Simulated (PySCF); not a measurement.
A PySCF script (with the pyscf-properties extension) for the NMR shieldings of SMILES CN1CCN[Si@H]1[SeH], C₃H₁₀N₂SeSi, on a GFN2-xTB geometry:

```python
import basis_set_exchange as bse
import numpy as np
from pyscf import gto, dft
from pyscf.prop import nmr

atoms = """
C    -1.080540    1.676568   -0.363597
N    -0.301915    0.507689   -0.064438
C    -0.933741   -0.757361   -0.353924
C     0.094679   -1.844940   -0.055631
N     0.859849   -1.377769    1.080198
Si    0.776100    0.322982    1.255405
Se    2.625343    1.627850    0.871957
H    -1.295140    1.717461   -1.435249
H    -2.034055    1.684352    0.178044
H    -0.512751    2.561264   -0.083120
H    -1.245348   -0.786074   -1.402688
H    -1.825783   -0.897980    0.272900
H    -0.398007   -2.792105    0.184561
H     0.737391   -2.002444   -0.931255
H     1.653077   -1.947548    1.316742
H     0.363011    0.641647    2.620780
H     2.510833    1.678439   -0.554362
"""
names = dict.fromkeys(["C", "N", "Si", "Se", "H"], "pcSseg-1")
basis = {el: gto.basis.parse(bse.get_basis(n, elements=[el], fmt="nwchem")) for el, n in names.items()}
mol = gto.M(atom=atoms, basis=basis, charge=0, verbose=0)
mf = dft.RKS(mol, xc="PBE0")
mf.grids.level = 2
mf.grids.alignment = dft.numint.BLKSIZE   # the property module wants whole blocks of grid points
mf.conv_tol = 1e-9
mf.kernel()

calc = nmr.RKS(mf)   # GIAO
C = mf.mo_coeff
Co = C[:, mf.mo_occ > 0]
resp = mf.gen_response(singlet=True, hermi=2)
def vind(x):   # induced exchange potential for any number of trial vectors
    d = np.einsum("pi,xij,qj->xpq", C, 2 * x.reshape(-1, C.shape[1], Co.shape[1]), Co, optimize=True)
    return np.einsum("xpq,pi,qj->xij", resp(d - d.transpose(0, 2, 1)), C, Co, optimize=True).ravel()
mo1, _ = nmr.rhf.solve_mo1(calc, with_cphf=vind)
sigma = calc.kernel(mo1)
for i, s in enumerate(sigma):   # ppm
    w = np.linalg.eigvalsh((s + s.T) / 2)
    print("%2d %-2s iso %8.1f  s11 %8.1f  s22 %8.1f  s33 %8.1f" % (i, mol.atom_pure_symbol(i), w.mean(), *w))
```

Q: Give the expected output.

A: 
```
 0 C  iso    151.7  s11    126.9  s22    142.3  s33    185.8
 1 N  iso    226.4  s11    194.2  s22    229.5  s33    255.5
 2 C  iso    132.1  s11    107.6  s22    125.0  s33    163.8
 3 C  iso    141.0  s11    123.9  s22    136.3  s33    162.8
 4 N  iso    225.5  s11    187.6  s22    223.0  s33    265.7
 5 Si iso    353.9  s11    290.4  s22    356.8  s33    414.4
 6 Se iso   2112.6  s11   1859.6  s22   1929.0  s33   2549.4
 7 H  iso     29.2  s11     24.5  s22     26.4  s33     36.6
 8 H  iso     29.2  s11     24.4  s22     26.5  s33     36.8
 9 H  iso     28.5  s11     22.6  s22     28.8  s33     34.0
10 H  iso     28.9  s11     25.0  s22     26.5  s33     35.1
11 H  iso     28.7  s11     24.1  s22     26.0  s33     35.9
12 H  iso     28.3  s11     23.4  s22     26.0  s33     35.6
13 H  iso     28.2  s11     23.3  s22     26.1  s33     35.2
14 H  iso     31.2  s11     22.5  s22     28.7  s33     42.5
15 H  iso     26.0  s11     21.1  s22     24.4  s33     32.4
16 H  iso     31.0  s11     21.5  s22     26.6  s33     45.1
```

These numbers come from an equivalent density-fitted implementation of the same equations, which agrees with the script to about 0.01 ppm for H and up to a few tenths of a ppm for heavy atoms, so last digits may differ.

Relativistic effects, spin–orbit coupling among them, are left out; they matter for Se and for the light atoms bonded to it.

Size and cost of the density-fitted run: 200 basis functions, 66 s wall time on 1 thread of an Arm Neoverse N1, shared host; peak memory 0.84 GiB.
